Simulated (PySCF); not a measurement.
Choosing a molecule for a target property.

Species are written as SMILES; each is one conformer at its optimised geometry, gas phase, non-relativistic unless stated. Electronic properties by PySCF.

The conformers computed, where there is a choice (atom-mapped SMILES and torsion angles):
- `[CH3:1][O:2][C@@H:3]([F:4])[CH2:5][C:6]#[N:7]`: C1–O2–C3–F4 70°, O2–C3–C5–C6 76°
- `[CH3:1][CH:2]([CH3:3])[n:4]1[cH:5][cH:6][n:7][n:8]1`: C1–C2–N4–C5 -120°
- `[NH2:1][SiH:2]([NH2:3])[O:4][SiH3:5]`: N1–Si2–O4–Si5 -50°, H–N1–Si2–N3 55°, H–N1–Si2–N3 -171°, H–N3–Si2–N1 34°, H–N3–Si2–N1 171°
- `[NH2:1][Si@@H:2]1[NH:3][SiH2:4][N:5]1[CH:6]=[O:7]`: Si4–N5–C6–O7 -173°, H–N1–Si2–N3 -92°, H–N1–Si2–N3 134°
- `[CH2:1]=[N:2][Si@@H:3]([CH3:4])[NH:5][CH3:6]`: C1–N2–Si3–C4 106°, N2–Si3–N5–C6 -168°

The conformers of `C[SiH]1NCCN1` aren't listed.

Question: Wanted: dipole moment above 2.5 D (PBE0/def2-SVPD) and HOMO energy above -8.8 eV (PBE0/def2-SVPD), at GFN2-xTB geometries. Which candidate meets both?
A. `N[SiH](N)O[SiH3]`
B. `n1(nncc1)C(C)C`
C. `O=C=CCl`
D. `CO[C@@H](F)CC#N`
E. `C[Si](C)(Cl)Cl`

Answer: B. Computed values:
| species | dipole moment | HOMO energy |
| --- | --- | --- |
| N[SiH](N)O[SiH3] | 0.87 D | -7.56 eV |
| O=C=CCl | 1.32 D | -7.17 eV |
| C[Si](C)(Cl)Cl | 2.21 D | -8.63 eV |
| CO[C@@H](F)CC#N | 2.84 D | -8.99 eV |
| n1(nncc1)C(C)C | 4.56 D | -7.42 eV |

Question: Wanted: smallest rotational constant above 2 GHz (GFN2-xTB) and electronic spatial extent ⟨r²⟩ about the centre of nuclear charge below 900 bohr² (PBE0/def2-SVPD), at GFN2-xTB geometries. Which candidate meets both?
A. `[SiH2]1N[Si@@H](N)N1C=O`
B. `O=C=CCl`
C. `[Si@H](C)(NC)N=C`
D. `c1(C)cpcnc1Cl`
E. `c1nnn(c1)C(C)C`
F. `C[Si](C)(Cl)Cl`

Answer: B. Computed values:
```
                species  smallest rotational constant  electronic spatial extent ⟨r²⟩ about the centre of nuclear charge
          c1(C)cpcnc1Cl                     0.803 GHz                                                         1317 bohr²
[SiH2]1N[Si@@H](N)N1C=O                     1.171 GHz                                                         1032 bohr²
       [Si@H](C)(NC)N=C                     1.422 GHz                                                          906 bohr²
         c1nnn(c1)C(C)C                     1.482 GHz                                                          936 bohr²
         C[Si](C)(Cl)Cl                     1.622 GHz                                                          886 bohr²
                O=C=CCl                     2.777 GHz                                                          394 bohr²
```

Question: Wanted: lowest singlet excitation between 3.5 eV and 5 eV (TDDFT PBE0/def2-SVPD) and lowest triplet excitation (Tamm–Dancoff) below 5.3 eV (TDA PBE0/def2-SVPD), at GFN2-xTB geometries. Which candidate meets both?
A. `[C@H](F)(CC#N)OC`
B. `O=C=CCl`
C. `C[SiH]1NCCN1`
D. `CC(C)n1ccnn1`
E. `N[Si@@H]1N[SiH2]N1C=O`
F. `N[SiH](N)O[SiH3]`
G. `C[Si@@H](NC)N=C`

Answer: G. Computed values:
| species | lowest singlet excitation | lowest triplet excitation (Tamm–Dancoff) |
| --- | --- | --- |
| O=C=CCl | 2.85 eV | 2.38 eV |
| C[Si@@H](NC)N=C | 4.07 eV | 3.42 eV |
| N[Si@@H]1N[SiH2]N1C=O | 5.47 eV | 4.96 eV |
| CC(C)n1ccnn1 | 5.69 eV | 4.75 eV |
| C[SiH]1NCCN1 | 5.87 eV | 5.67 eV |
| N[SiH](N)O[SiH3] | 6.62 eV | 6.36 eV |
| [C@H](F)(CC#N)OC | 7.88 eV | 6.46 eV |

Question: Wanted: HOMO–LUMO gap above 9 eV (PBE0/def2-SVPD) and static isotropic polarisability below 73 au (PBE0/def2-SVPD), at GFN2-xTB geometries. Which candidate meets both?
A. `N[SiH](N)O[SiH3]`
B. `N[Si@@H]1N[SiH2]N1C=O`
C. `C[SiH]1NCCN1`
D. `CC(C)n1ccnn1`
E. `O=C=CCl`
F. `C[Si@@H](NC)N=C`
G. `[C@H](F)(CC#N)OC`

Answer: G. Computed values:
```csv
species,HOMO–LUMO gap,static isotropic polarisability
O=C=CCl,4.84 eV,40.7 au
C[Si@@H](NC)N=C,5.76 eV,79.7 au
N[Si@@H]1N[SiH2]N1C=O,6.82 eV,84.0 au
C[SiH]1NCCN1,7.08 eV,75.0 au
CC(C)n1ccnn1,7.45 eV,77.4 au
N[SiH](N)O[SiH3],7.76 eV,70.4 au
[C@H](F)(CC#N)OC,9.39 eV,57.4 au
```

Run times: 9 timed runs behind this (TDDFT PBE0/def2-SVPD; inputs of 5 to 17 atoms) took 2.3 s to 2.4 min of wall time each (median 35 s), on one thread of various Arm Neoverse and Intel Xeon processors (where recorded). Some hosts were shared with other jobs, which can slow a run.
